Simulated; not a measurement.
All-electron atom: Lv in [Rn] 5f14 6d10 7s2 7p4 (a chosen configuration; the ground configuration is not known). Calculated with a radial shooting solver on a logarithmic mesh with Libxc functionals: scalar-relativistic Kohn-Sham, LDA (Slater exchange, Perdew-Wang correlation), spin-polarised, spherical densities, finite nucleus; open shells are filled with parallel spins first (spin-orbit coupling, left out, can overturn this in heavy ions); Fermi nuclear charge, rms radius 6.12 fm (estimated from 0.836 A^(1/3) + 0.57 fm).

Local quantities along the radius. ELF = 1/(1 + alpha^2) is the electron localisation function; alpha = (tau - tau_W)/tau_unif compares the Pauli kinetic energy density with that of the uniform gas (summed over spins); s = |grad rho|/(2 (3 pi^2)^(1/3) rho^(4/3)) is the reduced gradient; 4 pi r^2 rho is in e/bohr. tau is taken from the large components.

r (bohr)     ELF    alpha       s  4 pi r^2 rho
0.0005966  1.000  0.01110   1.196         52.55
0.0008216  1.000  0.01450   1.043         71.45
0.001131   1.000  0.01976  0.9252         94.62
0.001558   0.999  0.02840  0.8411         121.3
0.002146   0.998  0.04370  0.7888         149.0
0.002955   0.995  0.07349  0.7674         173.2
0.00407    0.981   0.1379  0.7755         187.3
0.00556    0.924   0.2861  0.8033         185.9
0.007656   0.704   0.6481  0.8104         170.2
0.01054    0.391    1.249  0.6826         154.7
0.01452    0.364    1.323  0.4076         164.7
0.02       0.613   0.7945  0.2876         208.4
0.02754    0.758   0.5646  0.3670         245.5
0.03792    0.605   0.8085  0.4794         225.5
0.05222    0.348    1.369  0.3452         194.2
0.07192    0.578   0.8551  0.1956         230.4
0.09904    0.663   0.7133  0.3568         234.6
0.1364     0.349    1.364  0.3285         172.9
0.1878     0.609   0.8014  0.1817         191.5
0.2587     0.619   0.7847  0.4424         150.7
0.3562     0.305    1.508  0.3169         82.50
0.4906     0.645   0.7416  0.2651         83.46
0.6756     0.493    1.015  0.4586         53.09
0.9229     0.480    1.040  0.4356         30.26
1.271      0.558   0.8895  0.5391         17.61
1.75       0.467    1.069  0.7030         8.277
2.41       0.479    1.043  0.8419         3.612
3.319      0.540   0.9233   1.139         1.476
4.571      0.397    1.232   2.046        0.4261
6.295      0.084    3.302   4.844       0.06178
8.669      0.003    18.73   15.58      0.003412

On this mesh the ELF has minima near r = 0.012, 0.052, 0.14, 0.36, 0.79, 2.1 bohr, which separate the shells, and maxima near 0.028 (0.76), 0.084 (0.69), 0.22 (0.70), 0.49 (0.65), 1.3 (0.56), 3.3 (0.54).

Cost: the calculation behind this took 0.47 s of wall time on one thread of Arm Neoverse N1. The host was shared with other jobs.
